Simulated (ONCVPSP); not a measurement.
**Pseudopotential generation for bismuth (Bi): ONCV, PBEsol, scalar-relativistic.**

Bi, optimised norm-conserving Vanderbilt (ONCV), made with ONCVPSP 4.0.1 (PBEsol, scalar-relativistic). Core [Xe] 4f14, reference 5d10 6s2 6p3. Waves: 6s: rc 2.00 bohr, ncon 4, nbas 7, qcut 3.4 1/bohr, 2 projectors, debl 3.1 Ha; 6p: rc 1.80 bohr, ncon 5, nbas 8, qcut 5.1 1/bohr, 2 projectors, debl 2.9 Ha; 5d: rc 2.00 bohr, ncon 5, nbas 10, qcut 7.4 1/bohr, 1 projector. Local part: polynomial inside 1.45 bohr (lpopt 5, dvloc0 1 Ha). Core correction: Teter function, fcfact 1.75, rcfact 1.65.

All-electron outer shells of the reference configuration (PBEsol, scalar-relativistic, ld1.x):

```
shell  level (eV)  outermost node (bohr)  outermost maximum (bohr)
   4f     -152.63                      –                      0.34
   5p      -95.82                   0.48                      0.86
   5d      -27.06                   0.51                      1.03
   6s      -14.53                   0.98                      1.86
   6p       -4.60                   1.14                      2.44
```

Q: Does the generator finish with these settings?

A: No. ONCVPSP 4.0.1 stopped with "ERROR pspot: first pseudo wave function has node, program will stop": the optimised pseudo-wave of the first projector has a node, so the radial equation cannot be inverted for a potential. It happened in the s channel.

The ONCVPSP run behind this lasted 0.29 s of wall time on one thread (processor not recorded).
